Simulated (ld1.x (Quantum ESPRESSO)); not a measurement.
# Cutoff test, Th (Z = 90), TM

```json
{"Element": "thorium", "Generator": "ld1.x (Quantum ESPRESSO) 7.5", "Type": "norm-conserving Troullier–Martins (Kleinman–Bylander form)", "Functional": "LDA (PZ)", "Relativity": "scalar-relativistic", "Frozen core": "[Xe] 4f14 5d10", "Valence charge": "12", "Reference configuration": "5f0 6s2 6p6 6d2 7s1.5 7p0 (charge +0.5)", "Partial waves": "6s (bound): rc 2.50 bohr; 6p (bound): rc 3.05 bohr; 6d (bound): rc 4.20 bohr; 5f (bound, empty): rc 1.95 bohr", "Local potential": "all-electron potential smoothed inside 2.50 bohr (lloc = -1)", "Core correction": "a·sin(br)/r model core inside 2.05 bohr"}
```

Occupied shells without a wave of their own: 7s. They enter only through the test configuration that unscreens the potential, and ld1.x also counts them in the model core charge.

The pseudo-atom Hamiltonian at the reference potential is diagonalised in spherical Bessel functions j_l(qr) that vanish at 20 bohr, with q² up to the cutoff. All-electron valence levels (Ry): 6s -3.6071, 7s -0.5198, 6p -1.9389, 7p -0.2507, 6d -0.4355, 5f -0.5062.

**Question.** How do the lowest levels (Ry) of each channel move with the cutoff, and are there ghosts?

**Answer.**

```csv
cutoff (Ry),s #1,s #2,p #1,p #2,p #3,d #1,d #2,f #1,f #2,Σ f·Δε (mRy)
8,-3.5629,-0.5138,-1.9351,-0.2537,-0.0353,-0.4338,-0.0436,0.0104,0.0904,123.0
10,-3.5840,-0.5158,-1.9382,-0.2555,-0.0358,-0.4354,-0.0438,0.0099,0.0885,56.2
12,-3.5980,-0.5176,-1.9383,-0.2559,-0.0360,-0.4355,-0.0439,0.0094,0.0866,24.9
15,-3.6035,-0.5182,-1.9387,-0.2560,-0.0360,-0.4355,-0.0439,0.0084,0.0830,10.6
18,-3.6043,-0.5183,-1.9389,-0.2560,-0.0360,-0.4355,-0.0439,0.0073,0.0794,7.6
21,-3.6047,-0.5185,-1.9389,-0.2560,-0.0360,-0.4355,-0.0439,0.0055,0.0735,6.1
25,-3.6057,-0.5189,-1.9389,-0.2560,-0.0360,-0.4355,-0.0439,-0.0035,0.0535,3.6
30,-3.6068,-0.5194,-1.9389,-0.2561,-0.0360,-0.4355,-0.0439,-0.0636,0.0259,0.8
35,-3.6070,-0.5195,-1.9389,-0.2561,-0.0360,-0.4355,-0.0439,-0.2035,0.0185,0.2
40,-3.6070,-0.5195,-1.9389,-0.2561,-0.0360,-0.4355,-0.0439,-0.2989,0.0169,0.2
400,-3.6071,-0.5195,-1.9389,-0.2561,-0.0360,-0.4355,-0.0439,-0.5062,0.0153,0.0
```

Result: no extra level below or beside the all-electron valence levels (s, p, d, f tested); 10 mRy is reached at 18 Ry and 1 mRy at 30 Ry.

The cutoffs count occupied waves only; the empty 5f level needs 70 Ry at the loose tolerance. ld1.x takes every shell without a wave as core, so the model core holds the 7s electrons as well and exchange and correlation see them twice. This cancels in the reference configuration, but the file is broken for other ones, and its errors say nothing about a proper core correction.

Time and hardware: the calculation behind this took 2.6 s on one thread (processor not recorded).
